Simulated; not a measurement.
One composition, many first guesses: [IF2]+. Multiplicity 1 throughout.

Method: PBE/def2-TZVP with def2 ECPs, restricted.

```json
[
 {"": "A", "start": "bent 120", "first stationary point": "minimum", "final structure": "same bonds, bent, 97°", "point group": "C2v", "ΔE (kcal/mol)": "0.0"},
 {"": "B", "start": "bent 90", "first stationary point": "minimum", "final structure": "same bonds, bent, 97°", "point group": "C2v", "ΔE (kcal/mol)": "0.0"},
 {"": "C", "start": "linear", "first stationary point": "first-order saddle (D∞h; linear; against the end: F–I 1.94 against 1.86 Å; sorted bond angles differing by up to 83°)", "final structure": "same bonds, bent, 97°", "point group": "C2v", "ΔE (kcal/mol)": "0.0"},
 {"": "D", "start": "bent 150", "first stationary point": "minimum", "final structure": "same bonds, bent, 97°", "point group": "C2v", "ΔE (kcal/mol)": "0.0"}
]
```

A symmetric start tends to keep its symmetry and may stop on a saddle point; such points were followed down their imaginary modes. ΔE is the electronic energy of the final structure above the lowest one found. Bonds are judged by distance (1.2 times the sum of covalent radii, 1.32 for bridging hydrogen, 1.5 where pieces are held stiffly; atoms across a flat four-ring of two O, N, S or halogen bridges, and doubly bridged s-block atoms, are not joined). These are local relaxations, not a global search.
